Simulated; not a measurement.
The numbers below are computed, except where a source is named.
At13+, configuration [Xe] 4f14 5d4 (the NIST ground configuration). Code: a radial shooting solver on a logarithmic mesh with Libxc functionals. Model: scalar-relativistic Kohn-Sham, exchange-only LDA, spin-polarised, spherical densities, point nucleus; open shells are filled with parallel spins first (spin-orbit coupling, left out, can overturn this in heavy ions).

Radial electron density D(r) = 4 pi r^2 rho(r):

r (bohr)  D(r) (e/bohr)  spin D(r)
0.001021          15.26  -0.000217
0.00117           18.40  -0.000260
0.00134           22.12  -0.000311
0.001535          26.46  -0.000370
0.001759          31.51  -0.000438
0.002015          37.30  -0.000515
0.002309          43.88  -0.000601
0.002645          51.24  -0.000695
0.00303           59.33  -0.000797
0.003472          68.04  -0.000903
0.003977          77.18   -0.00101
0.004557          86.46   -0.00112
0.005221          95.51   -0.00122
0.005981          103.8   -0.00131
0.006853          110.9   -0.00138
0.007851          116.2   -0.00144
0.008995          119.3   -0.00148
0.01031           119.9   -0.00150
0.01181           118.1   -0.00146
0.01353           114.5   -0.00131
0.0155            110.3  -0.000868
0.01775           106.9   0.000226
0.02034           106.2    0.00271
0.0233            109.8    0.00792
0.0267            118.2     0.0182
0.03059           130.8     0.0370
0.03505           145.0     0.0696
0.04015           156.9      0.122
0.04563           162.6      0.197
0.05228           160.4      0.306
0.0599            150.6      0.445
0.06862           137.7      0.600
0.07862           128.7      0.740
0.09007           128.9      0.820
0.1032            138.3      0.789
0.1182            149.9      0.617
0.1355            153.6      0.337
0.1552            142.8     0.0635
0.1778            120.6    -0.0305
0.2037            98.87      0.200
0.2334            89.16      0.741
0.2674            93.60       1.35
0.3063            102.8       1.65
0.3509            104.0       1.37
0.4021            91.54      0.642
0.4606            70.33     0.0186
0.5278            49.86      0.170
0.6046            36.27       1.40
0.6927            29.25       3.33
0.7936            24.79       5.07
0.9093            19.69       5.77
1.042             13.57       5.14
1.193             7.810       3.64
1.367             3.675       2.05
1.567             1.386      0.899
1.795            0.4091      0.301
2.056           0.09177     0.0746
2.356           0.01506     0.0132
2.699          0.001726    0.00160
3.092         0.0001306   0.000125

D(r) has 4 maxima, at r = 0.00990, 0.0471, 0.131, 0.332 bohr, and minima at 0.0195, 0.0838, 0.237 bohr, inside which lie 1.87, 10.92, 30.10 electrons.

Time and hardware: the calculation behind this took 0.31 s on one thread (processor not recorded).
